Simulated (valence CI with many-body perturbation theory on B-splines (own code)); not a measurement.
Missing levels of Sg LVIII

Level of theory: configuration interaction combined with many-body perturbation theory (CI+MBPT): three valence electrons over a frozen Dirac-Fock core [Kr] 4d10, a basis of 7 s, 7 p, 7 d, 7 f, 4 g, 2 h functions for each j, with the one-electron correlation potential Σ1 (screened to all orders), the two-electron term Σ2, the three-electron term Σ3, Breit, model QED; selected single and double excitations, second order for the rest, scaled by the run's own slope (own B-spline code, finite nucleus).

No measured spectrum was set against this ion. As an estimate, large intervals hold to a few tenths of a per cent, small ones and those within an open d or f shell to about a per cent. The list stops below the first excitations out of the core. The start configuration was taken from a lighter ion of the sequence.

| Level | E (cm⁻¹) |
| --- | --- |
| (4f5/2^3) J=9/2 | 0 |
| (4f5/2^3) J=3/2 | ? |
| (4f5/2^3) J=5/2 | 123810 |
| (4f5/2^2 4f7/2) J=11/2 [a] | 248300 |
| (4f5/2^2 4f7/2) J=9/2 [a] | ? |
| (4f5/2^2 4f7/2) J=13/2 | 314140 |
| (4f5/2^2 4f7/2) J=5/2 [a] | ? |
| (4f5/2^2 4f7/2) J=3/2 [a] | 318490 |
| (4f5/2^2 4f7/2) J=7/2 [a] | ? |
| (4f5/2^2 4f7/2) J=15/2 | 348180 |
| (4f5/2^2 4f7/2) J=7/2 [b] | 354400 |
| (4f5/2^2 4f7/2) J=5/2 [b] | 374720 |
| (4f5/2^2 4f7/2) J=1/2 | ? |
| (4f5/2^2 4f7/2) J=3/2 [b] | 375940 |
| (4f5/2^2 4f7/2) J=11/2 [b] | 378000 |
| (4f5/2^2 4f7/2) J=9/2 [b] | 407670 |
| (4f5/2^2 4f7/2) J=7/2 [c] | 522160 |
| (4f5/2 4f7/2^2) J=13/2 [a] | ? |
| (4f5/2 4f7/2^2) J=9/2 [a] | 565310 |
| (4f5/2 4f7/2^2) J=15/2 | 575090 |

Levels are named by their leading jj configuration (3d3/2^4 stands for four electrons in 3d with j = 3/2), which in mixed levels can hold well under half, so a name can repeat and another be missing. Letters in brackets count levels of one name in rising energy.

(1) The levels stand in rising order. What does the calculation give for the missing energies?

## Answers

(1) (4f5/2^3) J=3/2 74783; (4f5/2^2 4f7/2) J=9/2 [a] 286130; (4f5/2^2 4f7/2) J=5/2 [a] 315600; (4f5/2^2 4f7/2) J=7/2 [a] 319060; (4f5/2^2 4f7/2) J=1/2 375000; (4f5/2 4f7/2^2) J=13/2 [a] 525740.

The run behind this needed 51 s of wall time on one thread of Intel Xeon at 2.3 GHz. The host was shared, so the time is rough.
